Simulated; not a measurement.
Program: an electronic-structure code.

Input file:

```yaml
crystal:
  periodic: [false, false, false]
  atoms:
    - { symbol: "N", position_ang: [-0.729135, 1.295961, -0.026171] }
    - { symbol: C, position_ang: [-0.077353, -0.066249, -0.074261] }
    - { symbol: Si, position_ang: [1.48825, -0.516641, 0.797589] }
    - { symbol: C, position_ang: [-0.859079, -0.862099, -0.866116] }
    - { symbol: O, position_ang: [-2.000339, -0.319655, -1.426588] }
    - { symbol: H, position_ang: [-0.04745, 2.031902, -0.360375] }
    - { symbol: H, position_ang: [-0.929267, 1.562627, 0.97726] }
    - { symbol: H, position_ang: [1.80794, -1.896914, 0.519007] }
    - { symbol: H, position_ang: [1.352475, -0.336676, 2.227441] }
    - { symbol: H, position_ang: [2.581819, 0.32512, 0.360811] }
    - { symbol: H, position_ang: [-0.65494, -1.920068, -1.101193] }
    - { symbol: H, position_ang: [-1.855821, 0.64759, -0.993304] }
basis:
  gaussian: { orbitals: STO-3G }
hamiltonian:
  xc: b3lyp
  dispersion: d4
md:
  timestep: 0.25
  n_steps: 25
  ensemble: nve
  temperature: 30000.0
  initial_velocities: maxwell_boltzmann
  seed: 988298
scf:
  lower_state_search: "off"
```

Launched with:

```bash
$ dft run input.yaml --threads 1 --pin off --max-ram 2048MiB --backend cpu --events-out ev --progress --plain --runs-dir out
```

Task: Is this a sound run?

Result: The starting temperature is far beyond what bonds survive. The program accepted the input, but its numbers aren't properties of this system. All steps were run.

```
md step     0: t =     0.00 fs  T = 30000.0 K  F+E_penalty+E_count = -13436.73550330 eV  E_kin = 38.778000 eV  conserved = -13397.95750362 eV  (14 SCF iters)
[... lines left out ...]
Total energy: -13412.12796327 eV, -492.8866115833 hartree
Atom 0 at    -0.557781     1.257135     0.083354 Å, force    -6.773649     9.597269     5.587361 eV/Å
Atom 1 at    -0.338069     0.012502     0.140029 Å, force     1.518774    -0.993885     2.410372 eV/Å
Atom 2 at     1.359428    -0.477136     0.758667 Å, force     8.088395    -0.532533     0.071482 eV/Å
Atom 3 at    -0.623819    -0.756210    -0.821661 Å, force    -5.628418   -10.062656    -7.540419 eV/Å
Atom 4 at    -2.067131    -0.392135    -1.530591 Å, force     1.648049     0.762868     0.520695 eV/Å
Atom 5 at     0.697721     0.706540    -0.672956 Å, force     5.127146    -0.617084     0.791705 eV/Å
Atom 6 at    -1.422646     1.294490     0.841400 Å, force     0.893483     1.453012    -1.716288 eV/Å
Atom 7 at     2.105560    -1.449555    -0.487787 Å, force    -0.774598     0.566167     2.963203 eV/Å
Atom 8 at     2.594789     0.105174     2.194273 Å, force    -2.605497    -1.586645    -2.927297 eV/Å
Atom 9 at     3.312244    -0.831679     0.452136 Å, force    -1.274668     0.967001    -0.636864 eV/Å
Atom 10 at     0.248321    -2.087774    -0.835108 Å, force    -3.581859     4.555111    -0.538530 eV/Å
Atom 11 at    -2.709648     1.065515    -1.732200 Å, force     3.362841    -4.108624     1.014581 eV/Å
Dipole moment:     0.306574    -0.167022     0.267000 e Å
```

The B3LYP-D4/STO-3G dynamics run behind this (12 atoms in its input) needed 48 s of wall time on one thread of Arm Neoverse V1. The host was shared, and the program was a development build.
